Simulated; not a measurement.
Input:

Input:
```yaml
crystal:
  periodic: [false, false, false]
  atoms:
    - {symbol: Fe, position_ang: [-0.00000000, -0.00000000, -0.06270422]}
    - {symbol: H, position_ang: [0.00000000, 0.00000000, 1.63030968]}
basis:
  gaussian:
    orbitals: def2-TZVPD
hamiltonian:
  xc: {name: wB97M-V}
magnetization: {spin_polarized: true, initial_magnetization: 5}
output: {forces: true}
```

**Question.** Predict the final energy.

**Answer.** -1264.14600 Eh (wB97M-V/def2-TZVPD). The basis has 57 functions.

The spin state, a sextet, was set by rule; other spins were not relaxed. The experimental ground state of FeH is a quartet (⁴Δ).
